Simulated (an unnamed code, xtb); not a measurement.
One start, two levels: HfCl3 (intended: SMILES [Cl][Hf]([Cl])[Cl]), every atom displaced at random, sigma 0.20 A.

```xyz
4

Hf    -0.4319    -0.2269    -0.0618
Cl     0.2652     1.4197    -1.8610
Cl     1.6751     0.2207     1.4336
Cl    -1.5085    -1.4135     0.4892
```
Charge 0, spin multiplicity 2.

With GFN2-xTB in xtb 6.7.1 the first stationary point (very flat minimum (lowest mode 6i cm⁻¹; its symmetry is not resolved)) lies 770.8 kJ/mol below the start; the intended bonds are there; point group C3v where the run stopped (very slightly pyramidal, close to D3h).

What does PBE0/def2-TZVP with def2 ECPs, unrestricted as run in the unnamed code give from the same start?

The same connectivity: the first stationary point (minimum) lies 916.5 kJ/mol below the start; the intended bonds are there; point group D3h.
Bond lengths (Å): Hf1–Cl2 2.325, Hf1–Cl3 2.325, Hf1–Cl4 2.325; angles (°): Cl2–Hf1–Cl3 120.0, Cl2–Hf1–Cl4 120.0, Cl3–Hf1–Cl4 120.0. Spin–orbit coupling is left out, which matters for heavy atoms. The multiplicity was held at 2; other spin states were not compared, and one may lie lower.
GFN2-xTB: This xTB method has no spin polarisation; the multiplicity only sets the occupations.
PBE0: <S²> = 0.75. Bonds are judged by distance (1.2 times the sum of covalent radii, 1.32 for bridging hydrogen, 1.5 where pieces are held stiffly; atoms across a flat four-ring of two O, N, S or halogen bridges, and doubly bridged s-block atoms, are not joined).
